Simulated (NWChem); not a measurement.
```csv
,SMILES,formula,geometry optimised at
A,[OH][In]([OH])[OH],InH3O3,PBE0/def2-SVP
B,[F][Mg][SiH3],MgSiH3F,PBE0/def2-SVP
C,[CH3][Ti](=[O])[OH],CH4O2Ti,PBE0/def2-SVP
D,[SiH3][Mg][Cl],MgSiH3Cl,PBE0/def2-SVP
```

Question: Rank by static isotropic polarisability, lowest first, as NWChem gives it at PBE0/def2-SVPD; def2 core potentials past Kr. Flexible species stand in one conformer each, which need not be the lowest.

Answer: A (46.7 bohr³), C (53.1 bohr³), B (60.0 bohr³), D (76.8 bohr³)
